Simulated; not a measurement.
One composition, many first guesses: Ge3H7, drawn as [GeH2][GeH2][GeH3]. Multiplicity 2 throughout.

Atoms are numbered as in this geometry, which each start damages in one way:

```xyz
10

Ge     2.3484     0.5473     0.4507
Ge     0.2955    -0.6442    -0.2512
Ge    -1.8501     0.1803     0.4276
H      3.4264    -0.1561    -0.4430
H      2.2862     1.8439    -0.4349
H      0.2831    -0.8387    -1.7722
H      0.3724    -2.1030     0.1973
H     -2.9413    -0.8517     0.3795
H     -2.3520     1.3291    -0.3980
H     -1.8688     0.6931     1.8441
```
Charge 0, spin multiplicity 2.

Level of theory: PBE0/def2-TZVP, unrestricted.

```csv
,start,first stationary point,final structure,point group,ΔE (kcal/mol)
A,bond Ge1-H4 stretched by 0.9 A,minimum,same bonds,C1,0.0
B,bond Ge2-H6 stretched by 0.9 A,minimum,same bonds,C1,0.0
C,all coordinates scaled by 1.25,minimum,same bonds,C1,0.0
D,all coordinates scaled by 0.88,minimum,same bonds,C1,0.0
```

ΔE is the electronic energy of the final structure above the lowest one found. Bonds are judged by distance (1.2 times the sum of covalent radii, 1.32 for bridging hydrogen, 1.5 where pieces are held stiffly; atoms across a flat four-ring of two O, N, S or halogen bridges, and doubly bridged s-block atoms, are not joined). An optimiser finds the nearest stationary point, so a lower structure may exist.
